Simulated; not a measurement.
Calculated with an electronic-structure code (gas phase, PBE0-D4/def2-TZVP geometries, no zero-point term in ΔE). CBS: MP2 limit from def2 TZ/QZ plus the TZ coupled-cluster correction, frozen cores. DFT in def2-TZVPP. B3LYP here is the variant with VWN-RPA as its local correlation; programs differ in this. Each species was taken in one conformer, which may not be the lowest.

Reaction (formal exchange of groups at a B–O bond): `B[O][AlH][OH]` + `C=COCO` → `BOCO` + `C=C[O][AlH][OH]`

```tsv
level	ΔE (kJ/mol)
B2PLYP	6.8
B3LYP	6.1
```

**Question.** What does CCSD(T)/CBS give? (Best estimate.)

**Answer.** Computed: +6.7 kJ/mol. The listed levels differ from it by 0.1, -0.6 kJ/mol.

Largest T1 diagnostic among the species: 0.014.

CCSD(T)/CBS has its own doubt, a few kJ/mol and more with outer-core shells, so smaller differences from it don't rank the levels.

Wall-clock times of runs on species here: PBE0-D4/def2-TZVP vibrational analysis (2 runs), 2 to 2.4 min each. They ran on 2 threads of Intel Xeon Platinum 8259CL or Intel Xeon Platinum 8375C. Shared hosts; development build.
